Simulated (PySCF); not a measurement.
Computed shifts of a molecule C2H7FOSi, PBE0/pcSseg-1 (PySCF), GIAO, gas phase, equivalent atoms averaged, in ppm (number of nuclei): ²⁹Si: -20.2 (1). ¹⁹F: -170.2 (1). ¹³C: 66.6 (1), 22.1 (1). ¹H: 5.15 (1), 5.00 (1), 4.41 (1), 4.06 (1), 1.64 (3). References: ²⁹Si against TMS (σ = 352.7 ppm); ¹⁹F against CFCl3 (σ = 167.2 ppm); ¹⁷O against H2O (σ = 334.2 ppm); ¹³C against TMS (σ = 186.3 ppm); ¹H against TMS (σ = 31.56 ppm), references at their B3LYP-D3(BJ)/def2-TZVP geometries, non-relativistic. The structure is a stationary point at B3LYP-D3(BJ)/def2-SVP. The values are those of a single conformer.

### Question
Which structure fits?
A. CCO[SiH2]F
B. CC[Si@@H](O)F
C. OC[C@H](F)[SiH3]
D. OC[SiH2]CF

### Answer
A, CCO[SiH2]F
